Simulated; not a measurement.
`N=[CH][Ga]([F])[F]` + CH₃OH → `C[O][Ga]([F])[F]` + `C=N` at 600 K and 1 bar (ligand exchange at a Ga–C bond).

Isolated molecules relaxed with PBE0-D4/def2-TZVP; ΔE leaves out vibrations. CBS: MP2 limit from def2 TZ/QZ plus the TZ coupled-cluster correction, frozen cores. This one scheme is used for every species. For Ga outer-core shells are correlated without core-valence functions, which leaves a few kJ/mol of doubt a bond. Scalar relativity is left out up to krypton. One conformer a species, not always the lowest.

```csv
species,CCSD(T)/CBS energy (Eh),H − E (kJ/mol),S (J/(mol·K))
`N=[CH][Ga]([F])[F]`,-2217.53635,143.7,418.3
CH₃OH,-115.61712,163.6,277.3
`C[O][Ga]([F])[F]`,-2238.65049,175.8,436.9
`C=N`,-94.52360,129.6,259.4
```

H − E and S are ideal-gas, rigid-rotor, harmonic terms from PBE0-D4/def2-TZVP, for one conformer and one mirror image of each species. 1 Eh = 2625.50 kJ/mol, R = 8.31446 J/(mol·K).

Question: By hand: ΔE, ΔH, ΔS and ΔG.

Answer: ΔE = (-2238.65049) + (-94.52360) − (-2217.53635) − (-115.61712) = -0.02062 Eh = -54.1 kJ/mol. Δ(H − E) = 175.8 + 129.6 − 143.7 − 163.6 = -1.9, so ΔH = -56.0 kJ/mol. ΔS = 436.9 + 259.4 − 418.3 − 277.3 = 0.7 J/(mol·K). ΔG = -56.0 − 600 × (0.7)/1000 = -56.4 kJ/mol.

Question: By hand: the equilibrium constant, and the temperature at which ΔG would vanish if ΔH and ΔS stayed fixed.

Answer: log₁₀ K = −ΔG/(RT ln 10) = 4.9. ΔH and −TΔS have one sign here, so there is no such temperature. One of them is within its doubt of zero, so this could turn.

The number of gas molecules stays the same, so ΔS is small and ΔH decides. A doubt of 5 kJ/mol in ΔE shifts log₁₀ K by 0.4 here. Other conformers and mirror images would add mixing entropy, several J/(mol·K) or more a flexible species. Modes under 60 cm⁻¹, often nearly free rotors, make the harmonic entropy too high. These are equilibria of isolated gas molecules and say nothing of rates. Largest T1 diagnostic: 0.015 (customary marks: 0.02 for closed shells, 0.045 for open ones).

Wall-clock times of runs on species here (5 to 8 atoms): PBE0-D4/def2-TZVP relaxation (4 runs), 6 s to 2 min each; PBE0-D4/def2-TZVP vibrational analysis (4 runs), 11 s to 5.2 min each. They ran on 2 to 4 threads of Arm Neoverse V1 (where recorded). Some hosts were shared with other jobs. The program was a development build.
